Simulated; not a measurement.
Minus the highest occupied eigenvalue as an estimate of the ionisation energy, Ba to Ba19+. The LB94 potential has the -1/r tail that LDA and GGA lack but no energy functional. Calculated with a radial shooting solver on a logarithmic mesh with Libxc functionals: non-relativistic Kohn-Sham, LB94 model potential, spin-polarised, spherical densities, point nucleus; open shells are filled with parallel spins first (spin-orbit coupling, left out, can overturn this in heavy ions); relativity is left out, which matters for an element this heavy.

Ba: configuration [Xe] 6s2; HOMO 6s; -e(HOMO) (eV) 5.633; <r> (bohr) 4.59; IE, NIST (eV) 5.212; kind exp.
Ba+: configuration [Xe] 6s1; HOMO 6s up; -e(HOMO) (eV) 10.711; <r> (bohr) 4.20; IE, NIST (eV) 10.004; kind exp.
Ba2+: configuration [Xe]; HOMO 5p; -e(HOMO) (eV) 36.632; <r> (bohr) 1.91; IE, NIST (eV) 35.844; kind exp.
Ba3+: configuration [Kr] 4d10 5s2 5p5; HOMO 5p down; -e(HOMO) (eV) 48.089; <r> (bohr) 1.84; IE, NIST (eV) 47.0; kind semi-emp.
Ba4+: configuration [Kr] 4d10 5s2 5p4; HOMO 5p down; -e(HOMO) (eV) 60.252; <r> (bohr) 1.78; IE, NIST (eV) 58; kind theory
Ba5+: configuration [Kr] 4d10 5s2 5p3; HOMO 5p up; -e(HOMO) (eV) 73.546; <r> (bohr) 1.75; IE, NIST (eV) 71; kind theory
Ba6+: configuration [Kr] 4d10 5s2 5p2; HOMO 5p up; -e(HOMO) (eV) 86.680; <r> (bohr) 1.70; IE, NIST (eV) 86; kind theory
Ba7+: configuration [Kr] 4d10 5s2 5p1; HOMO 5p up; -e(HOMO) (eV) 100.39; <r> (bohr) 1.65; IE, NIST (eV) 101; kind theory
Ba8+: configuration [Kr] 4d10 5s2; HOMO 5s; -e(HOMO) (eV) 130.68; <r> (bohr) 1.50; IE, NIST (eV) 131; kind semi-emp.
Ba9+: configuration [Kr] 4d10 5s1; HOMO 5s up; -e(HOMO) (eV) 146.48; <r> (bohr) 1.47; IE, NIST (eV) 146.5; kind semi-emp.
Ba10+: configuration [Kr] 4d10; HOMO 4d; -e(HOMO) (eV) 244.24; <r> (bohr) 0.778; IE, NIST (eV) 241; kind theory
Ba11+: configuration [Kr] 4d9; HOMO 4d down; -e(HOMO) (eV) 271.69; <r> (bohr) 0.765; IE, NIST (eV) 267; kind theory
Ba12+: configuration [Kr] 4d8; HOMO 4d down; -e(HOMO) (eV) 299.89; <r> (bohr) 0.752; IE, NIST (eV) 296; kind theory
Ba13+: configuration [Kr] 4d7; HOMO 4d down; -e(HOMO) (eV) 328.82; <r> (bohr) 0.739; IE, NIST (eV) 325; kind theory
Ba14+: configuration [Kr] 4d6; HOMO 4d down; -e(HOMO) (eV) 358.48; <r> (bohr) 0.727; IE, NIST (eV) 354; kind theory
Ba15+: configuration [Kr] 4d5; HOMO 4d up; -e(HOMO) (eV) 392.99; <r> (bohr) 0.718; IE, NIST (eV) 390; kind theory
Ba16+: configuration [Kr] 4d4; HOMO 4d up; -e(HOMO) (eV) 424.14; <r> (bohr) 0.707; IE, NIST (eV) 422; kind theory
Ba17+: configuration [Kr] 4d3; HOMO 4d up; -e(HOMO) (eV) 455.96; <r> (bohr) 0.696; IE, NIST (eV) 455; kind theory
Ba18+: configuration [Kr] 4d2; HOMO 4d up; -e(HOMO) (eV) 488.44; <r> (bohr) 0.686; IE, NIST (eV) 488; kind theory
Ba19+: configuration [Kr] 4d1; HOMO 4d up; -e(HOMO) (eV) 521.58; <r> (bohr) 0.676; IE, NIST (eV) 520; kind theory

Reference values: NIST Atomic Spectra Database (exp. = measured, semi-emp. = semi-empirical, theory = theoretical value adopted there). Relativity is left out here, which matters for elements this heavy. Open shells are spherical and high-spin; term and fine-structure splittings are not resolved.

Time and hardware: 20 timed runs behind this took 0.11 to 4.7 s of wall time each (median 0.12 s), on one thread (processor not recorded).
